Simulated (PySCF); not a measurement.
AsF3, triplet (typed; the unrestricted solution is spin-contaminated), at a GFN2-xTB geometry (a higher spin typed on purpose: for a closed-shell molecule this is an excited state); HF/6-31G (PySCF).

A correct input:

Input for PySCF:
```python
from pyscf import gto, scf

mol = gto.M(
    atom='''
F    -1.75854617   -0.86921053    0.20925575
As    0.07555063   -0.21534643    0.07876260
F     1.94209977    0.34601691   -0.01789853
F    -0.46057259    1.31279719   -0.48015343
''',
    basis='6-31g',
    spin=2,
    verbose=4,
)

mf = scf.UHF(mol)
mf.kernel()
```

It converges to -2532.02569 Eh.

Edit:
```diff
     spin=2,
+    unit='Bohr',
 )
```

What happens when this is run?

unit='Bohr' was typed over coordinates in ångström. The run ends without an error, but with the wrong result: -2525.92142 Eh against -2532.02569 Eh for the correct input (6.10 Eh). Signs: nuclear repulsion 560.07 Eh in place of 296.38 Eh; <S^2> 2.00 in place of 2.11.

Edit:
```diff
 mf = scf.UHF(mol)
+mf.max_cycles = 200
+mf.conv_tol = 1e-2
 mf.kernel()
```

What happens when this is run?

mf.max_cycles is no attribute (max_cycle is), and conv_tol is loose. The run ends without an error, but with the wrong result: -2532.02221 Eh against -2532.02569 Eh for the correct input (2.18 kcal/mol). Signs: <S^2> 2.05 in place of 2.11.

Edit:
```diff
     spin=2,
+    charge=1,
 )
```

Predict the outcome of the edited job.

The charge was typed as 1. The program stops before any SCF cycle: `RuntimeError: Electron number 59 and spin 2 are not consistent`.

Edit:
```diff
     atom='''
-F    -1.75854617   -0.86921053    0.20925575
-As    0.07555063   -0.21534643    0.07876260
-F     1.94209977    0.34601691   -0.01789853
-F    -0.46057259    1.31279719   -0.48015343
+F    -3.32317064   -1.64256985    0.39543606
+As    0.14277000   -0.40694577    0.14883974
+F     3.67003667    0.65387719   -0.03382332
+F    -0.87035606    2.48082715   -0.90735848
 ''',
```

What does the program do after this edit?

Coordinates in bohr were typed where the program reads ångström. The run ends without an error, but with the wrong result: -2531.78269 Eh against -2532.02569 Eh for the correct input (152.5 kcal/mol). Signs: nuclear repulsion 156.84 Eh in place of 296.38 Eh; <S^2> 3.00 in place of 2.11.
